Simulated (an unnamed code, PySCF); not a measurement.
C₂H₈OSn, singlet, geometry from GFN2-xTB (such geometries of metal compounds can be far from the true shape) (all electrons, no relativity), with bond 9-3 at 1.8 times its length. Base run: PySCF with CASSCF(6,5)/STO-3G.

Input for PySCF:
```python
from pyscf import gto, scf, mcscf
import numpy

mol = gto.Mole()
mol.atom = '''
    Sn    0.944933    0.197061    0.213672
    O    -0.990077   -0.034584    0.130124
    C    -1.745313   -0.643842   -0.882728
    C    -3.214709   -0.526312   -0.515340
    H     1.703434   -1.295063    0.191741
    H     1.464312    1.108490   -1.090706
    H     1.011565    0.975118    1.662689
    H    -1.565604   -0.157094   -1.849475
    H    -1.253679   -2.547540   -1.067750
    H    -3.486402    0.521588   -0.424848
    H    -3.828481   -0.994691   -1.279820
    H    -3.392564   -1.012332    0.439736
'''
mol.basis = 'sto-3g'
mol.charge = 0
mol.spin = 0
mol.verbose = 3
mol.build()

mf = scf.RHF(mol)
mf.kernel()
mc = mcscf.CASSCF(mf, 5, 6)
mc.fix_spin_(ss=0.0)
mc.kernel()
occ = numpy.linalg.eigvalsh(mc.fcisolver.make_rdm1(mc.ci, mc.ncas, mc.nelecas))[::-1]
ss = mc.fcisolver.spin_square(mc.ci, mc.ncas, mc.nelecas)[0]
print('natural occupations', occ.round(4), ' <S^2>', round(ss, 4))
```

Programs used: unnamed code, PySCF; a row that names a program was run with it.

Each row names what was changed in the base input (with any setting that the change needs).

| change | ΔE vs base (kcal/mol) | natural occupations | <S^2> of the state |
|---|---|---|---|
| base | 0.000 | 1.99 1.97 1.73 0.28 0.03 | 0.00 |
| code = unnamed | -7.29 | - | - |
| conv_tol = 1e-5 | 0.000 | 1.99 1.97 1.73 0.28 0.03 | 0.00 |
| code = unnamed; correction = SC-NEVPT2, all electrons | -99.7 | - | - |
| active space = 2 electrons, 3 orbitals | 11.65 | 1.72 0.28 0.00 | 0.00 |
| orbitals = fixed (CASCI) | ___ | ___ | 0.00 |
| correction = SC-NEVPT2 | ___ | 1.99 1.97 1.73 0.28 0.03 | 0.00 |
| active space = 6 electrons, 6 orbitals | -15.88 | 1.97 1.97 1.72 0.28 0.03 0.03 | 0.00 |
| active space = 8 electrons, 7 orbitals | ___ | ___ | 0.00 |
| active space = 6 electrons, 4 orbitals | 11.21 | 2.00 2.00 1.72 0.28 | 0.00 |
| solver = newton | 0.000 | 1.99 1.97 1.73 0.28 0.03 | 0.00 |

Question: Some entries are withheld; supply them.

Answer: 
- orbitals = fixed (CASCI), ΔE vs base (kcal/mol): 19.58
- orbitals = fixed (CASCI), natural occupations: 2.00 1.99 1.77 0.24 0.01
- correction = SC-NEVPT2, ΔE vs base (kcal/mol): -98.3
- active space = 8 electrons, 7 orbitals, ΔE vs base (kcal/mol): -9.17
- active space = 8 electrons, 7 orbitals, natural occupations: 1.99 1.98 1.97 1.73 0.28 0.03 0.02

Active orbitals are taken around the Fermi level unless the row says otherwise; CASSCF can end in different local minima, and two programs can end on different orbitals. State-averaged rows give the lowest state.

The unnamed code warned in this series: other orbitals give a lower active-space energy.
